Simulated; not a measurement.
Rh28+, 17 electrons, occupied as [Ne] 3s2 3p5. Method: Dirac Kohn-Sham, PBE, spin-unpolarised, spherical densities, finite nucleus; open shells fill j = l - 1/2 first; Fermi nuclear charge, rms radius 4.4945 fm; computed with a radial shooting solver on a logarithmic mesh with Libxc functionals.

Unscreened Slater integrals over Kohn-Sham orbitals (hartree). Large and small components are both included.

integral           value
F0(3p3/2,3p3/2)   2.6138
F2(3p3/2,3p3/2)   1.3161
F0(3p3/2,3p1/2)   2.6426
G2(3p3/2,3p1/2)   1.3230
F0(3p3/2,3s1/2)   2.5834
G1(3p3/2,3s1/2)   1.6798
F0(3p3/2,2p3/2)   3.4645
F2(3p3/2,2p3/2)  0.86903
G0(3p3/2,2p3/2)  0.34566
G2(3p3/2,2p3/2)  0.37826
F0(3p1/2,3p1/2)   2.6728
F0(3p1/2,3s1/2)   2.6104
G1(3p1/2,3s1/2)   1.6756
F0(3p1/2,2p3/2)   3.5311
G2(3p1/2,2p3/2)  0.37525
F0(3s1/2,3s1/2)   2.5598
F0(3s1/2,2p3/2)   3.3565
G1(3s1/2,2p3/2)  0.33661
F0(2p3/2,2p3/2)   7.3633
F2(2p3/2,2p3/2)   3.5063

The calculation behind this took 0.05 s of wall time on one thread (processor not recorded).
